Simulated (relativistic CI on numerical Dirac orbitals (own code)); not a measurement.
# Hs VI: sensitivity of the levels to the model

Base calculation: Dirac-Coulomb-Breit CI, orbitals from a KLI potential per configuration, model QED, valence Slater integrals scaled by 0.85, P86 correlation energy added to each configuration.

Configuration list (outside the closed core [Xe] 4f14 5d10 5f14): 6s2.6p6.6d3, 6s2.6p6.6d2.7s, 6s2.6p6.6d2.7p, 6s2.6p6.6d2.6f, 6s2.6p6.6d.7s.7p, 6s2.6p6.6d2.6g, 6s2.6p6.6d2.8s, 6s2.6p6.6d2.7d, 6s2.6p5.6d4, 6s2.6p6.6d2.8p, 6s2.6p6.6d.6f.7s, 6s2.6p6.6d2.7f, 6s2.6p6.6d2.9s, 6s2.6p6.6d2.8d, 6s2.6p6.6d2.5g, 6s2.6p6.6d2.9p, 6s2.6p5.6d3.6f, 6s2.6p6.6d.5g.6f, 6s2.6p5.6d3.7s, 6s2.6p6.6d.6f.6g, 6s2.6p5.6d3.6g, 6s.6p6.6d4, 6s2.6p6.6d.5g.7p, 6s2.6p5.6d3.7p, 6s2.6p6.6d.7s2, 6s2.6p6.7s2.7p, 6s2.6p6.6f.7s2, 6s2.6p6.6g.7s2, 6s2.6p6.7s2.8s, 6s2.6p6.7s2.7d, 6s2.6p6.6d.6f2, 6s2.6p6.6f2.7s, 6s2.6p6.6f2.7p, 6s2.6p6.6f3, 6s2.6p6.6f2.6g, 6s2.6p6.6f2.8s, 6s2.6p6.6f2.7d, 6s2.6p6.6d.7p2, 6s2.6p6.7s.7p2, 6s2.6p6.7p3, 6s2.6p6.6f.7p2, 6s2.6p6.6g.7p2, 6s2.6p6.7p2.8s, 6s2.6p6.7p2.7d, 6s2.6p6.6d.5g2, 6s2.6p6.5g2.7s, 6s2.6p6.5g2.7p, 6s2.6p6.5g2.6f, 6s2.6p6.5g2.6g, 6s2.6p6.5g2.8s, 6s2.6p6.5g2.7d, 6s2.6p6.6d.6g2, 6s2.6p6.6g2.7s, 6s2.6p6.6g2.7p, 6s2.6p6.6f.6g2, 6s2.6p6.6g3, 6s2.6p6.6g2.8s, 6s2.6p6.6g2.7d, 6s2.6p6.6d.5g.7s, 6s2.6p6.5g.7s2, 6s2.6p6.5g.7s.7p, 6s2.6p6.5g.6f.7s, 6s2.6p6.5g.6g.7s, 6s2.6p6.5g.7s.8s, 6s2.6p6.5g.7s.7d, 6s2.6p6.6d.6f.7p, 6s2.6p6.6f.7s.7p, 6s2.6p6.6f.6g.7p, 6s2.6p6.6f.7p.8s, 6s2.6p6.6f.7p.7d, 6s2.6p6.6d.6g.7s, 6s2.6p6.6g.7s.7p, 6s2.6p6.6f.6g.7s, 6s2.6p6.6g.7s.8s, 6s2.6p6.6g.7s.7d. Double excitations out of closed p, d and f shells are left out; levels of such configurations are missing from the list, as are those of other unlisted configurations, and high levels can miss mixing partners. These lack a partner that the ground configuration has and come out too high: 6s2.6p6.6d2.8p, 6s2.6p6.6d2.7f, 6s2.6p6.6d2.9s, 6s2.6p6.6d2.8d, 6s2.6p6.6d2.5g.

Variants: (1) self-excluded LDA correlation estimate; (2) Slater integrals left unscaled; (3) configuration mixing switched off. Shifts of the energy above 6s2.6p6.6d3 4F_3/2, in cm⁻¹, for the lowest level and the first level of each name with at least 55 % of one term (blank where a level changes its place among those of its configuration and J or its character, or is not in the variant):

| Level | Base | Δ(1) | Δ(2) | Δ(3) |
| --- | --- | --- | --- | --- |
| 6s2.6p6.6d3 4F_3/2 | 0.0 | 0.0 | 0.0 | 0.0 |
| 6s2.6p6.6d3 4F_5/2 | 13888.0 | +1.2 | -531.5 | -1082.3 |
| 6s2.6p6.6d3 4F_7/2 | 20254.3 | +0.6 | +39.7 | -924.1 |
| 6s2.6p6.6d3 4P_5/2 | 34498.8 | -5.3 | +1604.3 | -382.8 |
| 6s2.6p6.6d3 2H_11/2 | 45373.3 | +1.2 | +1558.3 | -1407.4 |
| 6s2.6p6.6d2.7s 4F_3/2 | 47764.9 | -271.8 | +195.7 | -3696.0 |
| 6s2.6p6.6d3 2F_7/2 | 50319.5 | -19.0 | +2216.4 | +1054.5 |
| 6s2.6p6.6d2.7s 4F_5/2 | 54499.8 | -206.2 | +1098.0 | -5995.5 |
| 6s2.6p6.6d2.7s 4P_1/2 | 64180.1 | -294.1 | +2192.2 | -2864.4 |
| 6s2.6p6.6d2.7s 4F_7/2 | 65507.0 | -296.6 | -70.5 | -3380.4 |
| 6s2.6p6.6d3 2D_3/2 | 70882.6 | -18.7 | +4891.2 |  |
| 6s2.6p6.6d2.7s 4P_3/2 | 73693.6 | -287.6 | +1206.2 | -3187.8 |
| 6s2.6p6.6d2.7s 4F_9/2 | 74510.6 | -292.3 | +521.8 | -3465.7 |
| 6s2.6p6.6d2.7s 2D_3/2 | 81987.0 | -280.6 | +2448.7 | -3465.0 |

At this charge configurations can still be misplaced by up to about 7 % of their energy. Levels and lines within the n = 5 or 6 shells can be off by up to 10 % or somewhat more, and those that change n by about 2 %, since core polarisation is missing.

Ionisation energy from the two ground configurations alone: base 64.18 eV; self-excluded LDA correlation estimate 64.47 eV; Slater integrals left unscaled 64.26 eV. The NIST ASD value (semi-empirical) is 64 eV.

LS names give the leading component of a level, which can be under half, so a name can repeat, a term be missing and a line seem to break the LS rules.

Run times: 4 timed runs behind this took 27 to 28 s of wall time each, on one thread of Arm Neoverse N1. The hosts were shared with other jobs, which can slow a run.
